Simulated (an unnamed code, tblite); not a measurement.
Cost and result up the ladder for Ru(dmbd)(CO)3 (C9H10O3Ru) (23 atoms). The state is a singlet with charge 0. Geometry: PBE-D4/def2-SVP.

```xyz
23

Ru   -0.737    0.907   -0.479
C    -0.280    0.741    1.675
C     0.161   -0.473    1.014
C    -0.363   -1.826    1.425
C     1.089   -0.293   -0.075
C     1.616   -1.443   -0.896
C     1.462    1.078   -0.367
H    -1.104    0.635    2.399
H     0.335   -2.290    2.156
H    -1.346   -1.732    1.924
H    -0.471   -2.526    0.575
H     2.521   -1.866   -0.408
H     1.918   -1.100   -1.904
H     0.884   -2.263   -1.013
H     2.041    1.245   -1.289
H     0.454    1.516    1.948
H     1.728    1.763    0.454
C    -0.746    0.618   -2.367
O    -0.715    0.439   -3.515
C    -1.074    2.785   -0.456
O    -1.233    3.933   -0.402
C    -2.528    0.273   -0.278
O    -3.610   -0.121   -0.121
```

The unnamed code on 4 threads of Arm Neoverse V1 on a shared host; xTB runs through tblite. Times are rough, summed over both states, and most runs start from the orbitals of an earlier one. PBE0-D4/def2-SVP serves as the yardstick here, not as an exact answer. Differences are given only for rows in sets of like size (and for xTB, whose basis is part of the method), since another set adds its own error. The other state is a triplet at its own geometry, which has other bonds, so the gap mixes isomer and spin.

In the def2 sets Ru takes a core potential, while STO-3G treats all electrons; there is no spin–orbit coupling. The xTB rows come from tblite. Correlated methods freeze 12 core orbitals; core or outer-core shells of Ru are correlated, in sets that lack core-valence functions.

Second-order perturbation terms are unreliable where d shells bring near-degenerate states, and here MP2/def2-SVP lies more than 0.4 eV from the median of the functionals without such a term.

Correlated methods converge slowly with the basis, most of all in double-zeta sets.

xTB has no spin-polarisation term.

```csv
level,functions,wall time,triplet − singlet (eV),difference from PBE0-D4/def2-SVP (eV),remarks
GFN2-xTB,67,–,2.22,-0.11,–
GFN1-xTB,77,–,2.05,-0.28,–
HF/STO-3G,97,7.1 s,2.55,–,spin-contaminated (⟨S²⟩ 2.28) (triplet)
PBE-D4/def2-SVP,249,17 s,2.24,-0.09,–
PBE0-D4/def2-SVP,249,22 s,2.33,0.00,–
MP2/def2-SVP,249,32 s,3.56,1.23,test for broken spin undecided (singlet)
```
